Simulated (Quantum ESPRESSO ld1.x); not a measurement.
Species: Ra. Configuration: [Rn] 5f1 7s1 (not the ground configuration). Method: Dirac Kohn-Sham, LDA (Slater exchange, Perdew-Zunger correlation), spin-unpolarised, spherical densities, point nucleus; open shells fill j = l - 1/2 first; computed with ld1.x of Quantum ESPRESSO 7.5.

Normalised radial functions P(r) = r R(r) (large component), r in bohr:

r	6s1/2
0.004214	0.1109
0.00604	0.1145
0.008657	0.1004
0.01251	0.0574
0.01793	-0.0179
0.0257	-0.1115
0.03713	-0.1729
0.05322	-0.1194
0.07628	0.0719
0.1102	0.2423
0.158	0.1000
0.2282	-0.2754
0.3271	-0.2388
0.4689	0.3164
0.6775	0.4357
0.9711	-0.3016
1.392	-0.9057
2.011	-0.7265
2.883	-0.2747
4.132	-0.0476
5.97	-0.0029
8.556	0.0000
12.36	0.0000
17.72	0.0000
25.4	0.0000
36.7	0.0000
52.6	0.0000

6s1/2: eigenvalue -37.891 eV, 5 radial nodes at r = 0.0166, 0.0679, 0.175, 0.387, 0.858 bohr, <r> = 1.67 bohr, 90 % of the charge inside 2.39 bohr.

Cost: the run behind this needed 0.91 s (wall time) on one thread (processor not recorded).
